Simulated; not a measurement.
Ni(bpy)I2 (C10H8I2N2Ni). The state is a singlet with charge 0. Geometry PBE-D4/def2-SVP, basis def2-TZVP.

```
atom   x (Å)   y (Å)   z (Å)
 Ni1   0.384   1.149   1.861
  N2   0.918   1.191   0.023
  C3   1.843   2.009  -0.534
  C4   2.264   1.877  -1.859
  C5   1.714   0.864  -2.660
  C6   0.766   0.009  -2.090
  C7   0.394   0.185  -0.747
  C8  -0.554  -0.663  -0.028
  C9  -1.325  -1.679  -0.617
 C10  -2.228  -2.402   0.169
 C11  -2.331  -2.080   1.531
 C12  -1.527  -1.068   2.060
 N13  -0.643  -0.370   1.309
 H14   2.221   2.807   0.125
 H15   3.018   2.575  -2.252
 H16   2.022   0.739  -3.708
 H17   0.321  -0.805  -2.678
 H18  -1.224  -1.889  -1.690
 H19  -2.844  -3.197  -0.276
 H20  -3.028  -2.611   2.195
 H21  -1.548  -0.801   3.128
 I22   0.311   0.658   4.325
 I23   1.076   3.502   2.410
```

| run | HOMO (eV) | LUMO (eV) |
| --- | --- | --- |
| A | -4.90 | -3.61 |
| B | -7.40 | -1.26 |
| C | -4.53 | -3.43 |
| D | -5.50 | -3.08 |
| E | -4.70 | -3.61 |
| F | -7.84 | -1.24 |

In the def2 sets I takes a core potential; there is no spin–orbit coupling. LC-ωPBE has ω = 0.4 bohr⁻¹. Single mean-field runs in def2-TZVP are fitted with def2-universal-jkfit. The order of the spin states hangs on the level: the triplet lies 0.64 eV below the singlet at PBE0-D4/def2-TZVP, but 0.06 eV above it at BLYP-D4/def2-TZVP.

Task: The runs used BLYP, LC-ωPBE, PBE, PBE0, r2SCAN, ωB97M-V. Estimate which is which.

Result: A r2SCAN (0 % exact exchange); B ωB97M-V (range-separated); C BLYP (0 % exact exchange); D PBE0 (25 % exact exchange); E PBE (0 % exact exchange); F LC-ωPBE (range-separated). Exact exchange lowers occupied and raises empty levels; among semilocal functionals meta-GGAs tend to open the gap a little, and such runs are hard to tell apart. The gap grows from 1.08 eV (PBE) to 6.60 eV (LC-ωPBE). The restricted singlet is unstable towards broken spin symmetry in Hartree–Fock (as tested in another run); at r2SCAN-D4/def2-TZVP, ωB97M-V/def2-TZVP, BLYP-D4/def2-TZVP, PBE0-D4/def2-TZVP and others this wasn't settled.

Wall time of the runs with 23 atoms in the input: BLYP-D4/def2-TZVP single point, 6.5 s; PBE-D4/def2-TZVP single point, 7 s; LC-wPBE/def2-TZVP single point, 8 s; PBE0-D4/def2-TZVP single point, 9.5 s; r2SCAN-D4/def2-TZVP single point, 10 s; wB97M-V/def2-TZVP single point, 13 s. They ran on one NVIDIA H100 GPU, with 2 threads of AMD EPYC 7R13. Launch command: `dft run in.yaml --threads 2 --pin off --events-out ev --progress --plain --max-ram 22528MiB --backend cuda --devices 0, --max-vram 18GiB`. The times give a sense of scale, and aren't a controlled comparison. The hosts and some GPUs were shared with other jobs. The program was a development build.
